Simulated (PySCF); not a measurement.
AsGa, triplet (typed; the unrestricted solution is spin-contaminated), geometry from GFN2-xTB (such geometries of metal compounds can be far from the true shape), with bond 1-2 at 2.2 times its length.

Input for PySCF:
```python
from pyscf import gto, scf, dft

mol = gto.M(
    atom='''
Ga    0.000000    0.000000   -4.041122
As    0.000000    0.000000    1.140936
''',
    basis='cc-pvdz',
    charge=0,
    spin=2,
    verbose=4,
)

mf = dft.UKS(mol)
mf.xc = 'b3lyp'
mf.kernel()
mo_i, mo_e, stable_i, stable_e = mf.stability(internal=True, external=False, return_status=True, nroots=6, tol=1e-6)
print('internally stable:', stable_i, ' externally stable:', stable_e)
if not stable_i:
    umf = mf.copy()
    umf.scf_summary = {}
    umf.kernel(umf.make_rdm1(mo_i, mf.mo_occ))
mf.analyze()
```

Task: Predict the HOMO energy from B3LYP/cc-pVDZ (PySCF) for the first SCF solution, before the stability analysis.

Result: -3.63 eV

Task: What is the computed dipole moment (B3LYP/cc-pVDZ)?

Result: 1.12 D

Task: Give the total energy at the level B3LYP/cc-pVDZ.

Result: -4160.6542 Eh

These values belong to the first SCF solution, which isn't the lowest: the stability analysis finds it internally unstable, and following the instability leads to a lower state at -4160.658 Eh.

Task: Roughly what does it cost on one core?

Result: very roughly 16 core-seconds.
